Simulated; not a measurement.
Mean bond length (Å) of eight silicon and germanium compounds: PBE-D3(BJ) beside B3LYP-D3(BJ), computed with an electronic-structure code for isolated molecules in the bases named; differences from unrounded values. The eight are the first of their class met in an unordered collection, after screening for sound electronic states; none was chosen by its value. Each level has its own optimised geometry.

| molecule | basis | B3LYP-D3(BJ) | PBE-D3(BJ) | difference |
|---|---|---|---|---|
| C4H3ClSi, SMILES C([SiH](C#C)Cl)#C | def2-SVP | 1.474 | ___ | ___ |
| AsFH4O2Si, SMILES O[Si](O)([AsH2])F | def2-SVP | 1.535 | ___ | ___ |
| C2H10OSi3, SMILES C(=O)[Si@@H](C[SiH3])[SiH3] | def2-SVP | 1.538 | ___ | ___ |
| C2H10N2Si2, SMILES [SiH2]1CN[Si@H]1NC | def2-SVP | 1.421 | 1.429 | 0.008 |
| C4H5FSi, SMILES C(/C#C)(=C\[SiH3])F | def2-SVP | 1.385 | 1.394 | 0.009 |
| CH2ClFO2Si, SMILES [Si@H](F)(Cl)OC=O | def2-SVP | 1.494 | 1.506 | 0.011 |
| Ge(OMe)(SiH3) (CH₆GeOSi), SMILES [Ge]([O]C)[SiH3] (connectivity only; charge and spin as stated), neutral, multiplicity 1 | def2-SVP | 1.506 | 1.515 | 0.010 |
| disilanyl(ethenyl)silane (C2H10Si3), SMILES C=C[SiH2][SiH2][SiH3] | def2-SVP | 1.548 | 1.558 | 0.009 |

Complete the blanks. (An estimate is asked for; the answer gives what the named calculation found.)


- C2H10OSi3, SMILES C(=O)[Si@@H](C[SiH3])[SiH3], PBE-D3(BJ): 1.548
- C2H10OSi3, SMILES C(=O)[Si@@H](C[SiH3])[SiH3], difference: 0.010
- AsFH4O2Si, SMILES O[Si](O)([AsH2])F, PBE-D3(BJ): 1.545
- AsFH4O2Si, SMILES O[Si](O)([AsH2])F, difference: 0.011
- C4H3ClSi, SMILES C([SiH](C#C)Cl)#C, PBE-D3(BJ): 1.482
- C4H3ClSi, SMILES C([SiH](C#C)Cl)#C, difference: 0.008

PBE-D3(BJ) lies below B3LYP-D3(BJ) in 0 and above it in 8 of the eight; the mean signed difference is 0.009 and the largest 0.011 Å.
